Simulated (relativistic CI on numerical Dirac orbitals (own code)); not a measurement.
A reference radial Dirac CI calculation of Th LXXXIII gave the lowest total energy -15426.79332 Ha in 22 SCF steps, from this input:

```
atom Th  Z=90  charge=82  electrons=8
nucleus A=232  rms_radius_fm=5.7848
hamiltonian dirac-coulomb  breit=on  qed=on  c_scale=1
orbitals kli  potential=per-configuration
slater_scale 1
correlation none
mixing on
grid step=0.0125 r_max=2
scf mixing=0.4 start=green max_iterations=150 tolerance=2e-08 node_fill=0.05
configurations
  [He] 2s2 2p4
  [He] 2s 2p5
  [He] 2p6
end
```

One setting was then changed, and the output read:

```
SCF 1: [He] 2s2 2p4
 iter      energy (Ha)   residual   last orbital (Ha)
    1    -15369.190147   3.65e+00  -1025.28904
    2    -15376.474589   2.18e+00   -981.33876
    3    -15380.491859   2.89e-02   -917.98676
    4    -15380.491880   2.67e-03   -918.29419
    5    -15380.491982   2.05e-05   -918.22373
    6    -15380.491983   2.53e-06   -918.22433
    7    -15380.491983   1.44e-08   -918.22426
SCF 2: [He] 2s 2p5
 iter      energy (Ha)   residual   last orbital (Ha)
    1    -15259.026291   3.72e+00  -1025.28904
    2    -15266.817584   2.22e+00   -980.55290
    3    -15271.095869   2.94e-02   -916.20633
    4    -15271.096532   3.06e-03   -916.50506
    5    -15271.096620   1.94e-05   -916.42774
    6    -15271.096621   2.59e-06   -916.42820
    7    -15271.096621   6.00e-08   -916.42814
    8    -15271.096621   1.20e-09   -916.42814
SCF 3: [He] 2p6
 iter      energy (Ha)   residual   last orbital (Ha)
    1    -15146.022028   3.78e+00  -1025.28904
    2    -15154.403872   2.26e+00   -979.77039
    3    -15158.974611   3.24e-02   -914.37672
    4    -15158.976709   3.77e-03   -914.73736
    5    -15158.976750   2.47e-05   -914.64357
    6    -15158.976750   4.21e-06   -914.64438
    7    -15158.976750   1.94e-08   -914.64426
orbital energies (Ha): 1s -4384.8710  2s -1069.7076  2p1/2 -1051.5968  2p3/2 -918.2243
configuration averages (Ha): Dirac-Coulomb, Breit, QED
  2s2 2p4                     -15380.491983   20.828441   22.296705
  2s 2p5                      -15271.096621   21.167948   21.012770
  2p6                         -15158.976750   21.746891   19.729575
levels: no., configuration, term, J, E (cm-1), weight
   1 2s2 2p4                3P   2                0.0  0.67
   2 2s2 2p4                1S   0           666134.9  0.66
   3 2s2 2p4                3P   1         28569588.0  1.00
   4 2s2 2p4                1D   2         28711303.1  0.67
   5 2s 2p5                 3P*  2         33084191.3  1.00
   6 2s 2p5                 1P*  1         34004826.8  0.65
   7 2s2 2p4                3P   0         57661886.6  0.66
   8 2s 2p5                 3P*  0         61817036.5  1.00
   9 2s 2p5                 3P*  1         62165608.6  0.65
  10 2p6                    1S   0         67492685.1  1.00
lowest total energy -15424.743592 Ha
end: converged
```

**Question.** Which setting was changed?
A. charge
B. configuration list
C. SCF mixing
D. nuclear radius

**Answer.** D. The nuclear radius 6.3633 fm.
